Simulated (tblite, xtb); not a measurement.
Al₂Cl₂F₄, singlet, geometry from GFN2-xTB (such geometries of metal compounds can be far from the true shape). Base run: GFN1-xTB (xtb 6.7.1).

Geometry (Å):
```xyz
8

Al     1.4596    -0.0089     0.0095
Al    -1.4596     0.0089    -0.0095
Cl     0.0097     1.6017    -0.0007
F      2.2318    -0.0130     1.4552
F      2.2506    -0.0143    -1.4259
Cl    -0.0097    -1.6017     0.0007
F     -2.2506     0.0143     1.4259
F     -2.2318     0.0130    -1.4552
```
All else is at xtb's defaults.
Base energy -32.11515 Eh.

Programs used: tblite, xtb; a row that names a program was run with it.

Each row names what was changed in the base input (with any setting that the change needs).

| change | ΔE vs base (kcal/mol) | HOMO-LUMO gap (eV) | G_solv (kcal/mol) | SCF cycles |
|---|---|---|---|---|
| base | 0.000 | 5.45 | - | 9 |
| program = tblite; method = gfn1; option = --spin-polarized | 0.000 | - | - | - |
| etemp = 1000 | 0.000 | 5.45 | - | 9 |
| alpb = toluene | -4.75 | 5.40 | -4.80 | 9 |
| program = tblite; method = gfn1; option = (--guess, eeq) | 0.000 | - | - | - |
| etemp = 5000 | -0.172 | 5.45 | - | 9 |
| alpb = dmf | -4.73 | 5.39 | -4.77 | 9 |
| gbsa = thf | … | 5.40 | … | 9 |
| alpb = cs2 | … | … | … | 9 |
| program = tblite; method = gfn1; option = (--efield, 0,0,0.1) | -0.089 | - | - | - |

Q: Complete the blanks.

A: 
- gbsa = thf, ΔE vs base (kcal/mol): -6.35
- gbsa = thf, G_solv (kcal/mol): -6.40
- alpb = cs2, ΔE vs base (kcal/mol): -7.18
- alpb = cs2, HOMO-LUMO gap (eV): 5.36
- alpb = cs2, G_solv (kcal/mol): -7.36

ALPB and GBSA are two models with their own fitted parameters for each solvent, which aren't always the measured dielectric constant.
